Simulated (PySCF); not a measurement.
Geometry:
| atom | x (Å) | y (Å) | z (Å) |
| --- | --- | --- | --- |
| Zn1 | -1.162 | -0.800 | 0.988 |
| C2 | -1.279 | -1.419 | 2.856 |
| C3 | -0.044 | -2.175 | 3.342 |
| S4 | -1.036 | 1.281 | -0.146 |
| C5 | -0.052 | 2.427 | 0.867 |
| Zn6 | 0.439 | -0.013 | -1.514 |
| C7 | 2.086 | 0.527 | -2.449 |
| C8 | 2.384 | 2.018 | -2.342 |
| S9 | -0.845 | -1.980 | -1.091 |
| C10 | -2.402 | -1.458 | -1.902 |
| H11 | -2.169 | -2.069 | 2.931 |
| H12 | -1.485 | -0.553 | 3.508 |
| H13 | 0.859 | -1.542 | 3.336 |
| H14 | -0.159 | -2.548 | 4.376 |
| H15 | 0.178 | -3.051 | 2.711 |
| H16 | -0.671 | 2.786 | 1.700 |
| H17 | 0.240 | 3.284 | 0.245 |
| H18 | 0.852 | 1.952 | 1.269 |
| H19 | 1.988 | 0.225 | -3.507 |
| H20 | 2.927 | -0.069 | -2.053 |
| H21 | 2.537 | 2.334 | -1.297 |
| H22 | 3.293 | 2.313 | -2.897 |
| H23 | 1.558 | 2.634 | -2.736 |
| H24 | -2.616 | -0.389 | -1.753 |
| H25 | -3.233 | -2.048 | -1.492 |
| H26 | -2.329 | -1.662 | -2.978 |

Geometry: PBE0-D3(BJ)/def2-SVP; GIAO shifts from PySCF 2.14, gas phase, non-relativistic, averaged over equivalent atoms.

At B3LYP/pcSseg-1 (pcSseg-2 on Zn) (376 basis functions):
| atoms | δ (ppm) |
| --- | --- |
| C3/C8 | 15.0 |
| C5/C10 | 13.2 |
| C2/C7 | 7.3 |
| S4/S9 | -128.1 |
| H16/H17/H18/H24/H25/H26 | 2.14 |
| H13/H14/H15/H21/H22/H23 | 1.32 |
| H11/H12/H19/H20 | 0.66 |

Referencing at the same level of theory: TMS for 13C (179.24 ppm), 1H (31.38 ppm); 33S (485.41 ppm) against CS2.

Estimate the result of repeating the calculation with PBE0/pcSseg-1 (pcSseg-2 on Zn).

Answers


```
                  atoms  δ at PBE0/pcSseg-1 (pcSseg-2 on Zn)  change
                  C3/C8                                 14.0    -1.0
                 C5/C10                                 12.4    -0.8
                  C2/C7                                  4.8    -2.5
                  S4/S9                               -154.8   -26.7
H16/H17/H18/H24/H25/H26                                 2.13   -0.01
H13/H14/H15/H21/H22/H23                                 1.27   -0.05
        H11/H12/H19/H20                                 0.57   -0.09
```

Shifts are taken against calculated references (same method and geometry level): 13C (184.41 ppm), 1H (31.27 ppm) vs TMS; 33S (495.66 ppm) against CS2.

The largest change is at S4/S9 (sulfur bonded to C, 2 Zn). Cost: 376 basis functions. The order of the carbon signals is the same at both levels.

The averaged S atoms aren't alike in the static structure (σ from 592 to 635 ppm); the average presumes fast exchange among these sites.

Wall-clock times with 26 atoms in the input: B3LYP/pcSseg-1 Zn:pcSseg-2 NMR shielding, 65 s; PBE0/pcSseg-1 Zn:pcSseg-2 NMR shielding, 83 s. They ran on 2 threads of AMD EPYC 9R45. The times give a sense of scale, and aren't a controlled comparison. The hosts were shared with other jobs.
